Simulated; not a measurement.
The numbers below are computed, except where a source is named.
Question: All-electron atom: the nobelium ion No60+ in [Kr] 4d6. Level of theory: Dirac Kohn-Sham, PBE, spin-unpolarised, spherical densities, point nucleus; open shells are shared between the two j in proportion to 2j + 1 (a radial shooting solver on a logarithmic mesh with Libxc functionals). Some entries of the table are withheld. Estimate them.

orbital  occ.  eigenvalue (Ry)  <1/r> (bohr^-1)  r(max) (bohr)
1s1/2       2        -11276.41            151.4       0.006594
2s1/2       2        -2395.420            39.24        0.04100
2p1/2       2        -2323.942            39.00        0.02829
2p3/2       4        -1845.845            25.72        0.03863
3s1/2       2        -802.4117            14.18         0.1162
3p1/2       2              (1)            14.02         0.1069
3p3/2       4              (2)            10.50         0.1267
3d3/2       4        -609.7558            10.37        0.09651
3d5/2       6        -587.7390            9.754         0.1016
4s1/2       2        -368.6186            6.573            (3)
4p1/2       2              (4)            6.467         0.2427
4p3/2       4              (5)            5.245         0.2745
4d3/2     2.4              (6)            5.119            (7)
4d5/2     3.6              (8)            4.898            (9)

Answer: 
(1) 3p1/2 eigenvalue (Ry): -771.0859
(2) 3p3/2 eigenvalue (Ry): -655.2186
(3) 4s1/2 r(max) (bohr): 0.2484
(4) 4p1/2 eigenvalue (Ry): -354.5080
(5) 4p3/2 eigenvalue (Ry): -316.2347
(6) 4d3/2 eigenvalue (Ry): -295.7780
(7) 4d3/2 r(max) (bohr): 0.2577
(8) 4d5/2 eigenvalue (Ry): -288.4401
(9) 4d5/2 r(max) (bohr): 0.2658

Cost: the calculation behind this took 0.11 s on one thread (processor not recorded).
